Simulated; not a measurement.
The numbers below are computed, except where a source is named.
Fm+, configuration [Rn] 5f12 7s1 (the NIST ground configuration).

Code: a radial shooting solver on a logarithmic mesh with Libxc functionals. Model: Dirac Kohn-Sham, PBE, spin-unpolarised, spherical densities, point nucleus; open shells fill j = l - 1/2 first.

Energy parts (hartree):
| part | energy |
|---|---|
| total | -34923.0041 |
| kinetic | 45298.3103 |
| electron-nucleus | -92499.5031 |
| Hartree | 12839.6756 |
| exchange-correlation | -561.4869 |

Orbitals (lengths in bohr, moments of r in powers of bohr):
orbital  occ.  eigenvalue (hartree)       <r^4>
1s1/2       2             -5239.489   1.230e-07
2s1/2       2             -1011.037  0.00001595
2p1/2       2             -976.7897   8.893e-06
2p3/2       4             -761.5704  0.00001968
3s1/2       2             -261.8873   0.0005674
3p1/2       2             -246.4491   0.0004744
3p3/2       4             -195.7713   0.0008439
3d3/2       4             -172.4197   0.0005222
3d5/2       6             -162.7039   0.0006115
4s1/2       2             -69.96311     0.01106
4p1/2       2             -62.86516     0.01105
4p3/2       4             -49.10781     0.01838
4d3/2       4             -38.16786     0.01837
4d5/2       6             -35.73096     0.02099
4f5/2       6             -21.31500     0.01954
4f7/2       8             -20.63823     0.02082
5s1/2       2             -16.21990      0.1805
5p1/2       2             -13.30541      0.2090
5p3/2       4              -9.74592      0.3533
5d3/2       4              -5.54846      0.5460
5d5/2       6              -5.02366      0.6372
5f5/2       6              -0.46385       5.381
5f7/2       6              -0.39204       6.887
6s1/2       2              -2.44304       4.501
6p1/2       2              -1.58451       7.443
6p3/2       4              -1.04663       16.20
7s1/2       1              -0.35205       286.6

The highest occupied level is 7s1/2 at -9.580 eV. For comparison, the ionisation energy in NIST's Atomic Spectra Database is 12.4 eV (semi-empirical). In exact Kohn-Sham theory the highest level is minus the ionisation energy, but local and semilocal functionals leave it too shallow, through self-interaction and a potential that decays too fast; potentials with the right tail come closer.

Beside tabulated values, note that spin-unpolarised runs miss the spin-polarisation part of the exchange energy of open shells.

The calculation behind this took 0.28 s of wall time on one thread (processor not recorded).
